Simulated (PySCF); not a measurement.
Compound: C₂H₉F₃Si₃.
Numbering: `[F:1][C:2]([F:3])([F:4])[SiH2:5][CH:6]([SiH3:7])[SiH3:8]` (hydrogens: H9, H10 on Si5; H11 on C6; H12, H13, H14 on Si7; H15, H16, H17 on Si8)

All values: PBE0/def2-SVPD (PySCF, non-relativistic), on one gas-phase PBE0-D3(BJ)/def2-SVP geometry that isn't relaxed in the solvent. The solvent is an IEF-PCM continuum (van der Waals radii × 1.2), and excitations are vertical TDDFT with non-equilibrium linear response and a frozen core. The model holds no explicit solvent molecules, cavitation or dispersion.

Gas-phase singlets (H = HOMO, L = LUMO):

```
state  E (eV)  λ (nm)      f  leading configurations
   S1   7.523     165  0.015                 H→L 97%
   S2   7.675     162  0.033    H-1→L 78%, H→L+1 17%
   S3   7.745     160  0.010    H→L+1 77%, H-1→L 18%
   S4   7.861     158  0.011             H-1→L+1 91%
   S5   8.120     153  0.006               H-2→L 83%
```

Task: How does the list change in acetonitrile (ε = 35.69)?

Result: 
```json
{"state": "S1", "E (eV)": "7.576", "λ (nm)": "164", "f": "0.034", "leading configurations": "H→L 95%", "change by rank (eV)": "+0.053"}
{"state": "S2", "E (eV)": "7.684", "λ (nm)": "161", "f": "0.048", "leading configurations": "H-1→L 84%, H→L+1 11%", "change by rank (eV)": "+0.009"}
{"state": "S3", "E (eV)": "7.777", "λ (nm)": "159", "f": "0.007", "leading configurations": "H→L+1 81%, H-1→L 13%", "change by rank (eV)": "+0.032"}
{"state": "S4", "E (eV)": "7.857", "λ (nm)": "158", "f": "0.016", "leading configurations": "H-1→L+1 88%", "change by rank (eV)": "-0.004"}
{"state": "S5", "E (eV)": "8.137", "λ (nm)": "152", "f": "0.010", "leading configurations": "H-2→L 83%", "change by rank (eV)": "+0.017"}
```

Task: The ground-state energy changes by -0.092 eV from gas to acetonitrile. By how much does the total energy of gas-phase S1 change?

Result: E(S1) = E(S0) + excitation energy, so it changes by -0.092 + 0.053 = -0.039 eV: it is lowered less than the ground state, which is what a blue shift means. This is the vertical state, with the slow part of the continuum still set for S0.

Task: How do the frontier levels move from gas to acetonitrile?

Result: 
```tsv
orbital	gas (eV)	solvent (eV)	change (eV)
LUMO+2	0.41	0.62	+0.21
LUMO+1	-0.04	0.22	+0.26
LUMO	-0.27	0.03	+0.30
HOMO	-8.95	-8.74	+0.21
HOMO-1	-9.15	-8.88	+0.27
HOMO-2	-9.57	-9.35	+0.22
HOMO-3	-9.64	-9.41	+0.23
```

The HOMO–LUMO gap goes from 8.68 to 8.77 eV. Rows go by rank; for HOMO-3 and HOMO-2 the atom shares or the degeneracy differ between the runs, so the row needn't follow one orbital.

Conformer computed: `[F:1][C:2]([F:3])([F:4])[SiH2:5][CH:6]([SiH3:7])[SiH3:8]`: F1–C2–Si5–C6 -64°, C2–Si5–C6–Si7 51°.

Time and hardware: of two timed runs behind this (TDDFT PBE0/def2-SVPD; inputs of 17 atoms), the shorter took 1.8 min of wall time and the longer 12 min, on one thread of Arm Neoverse N1. The hosts were shared with other jobs, which can slow a run.
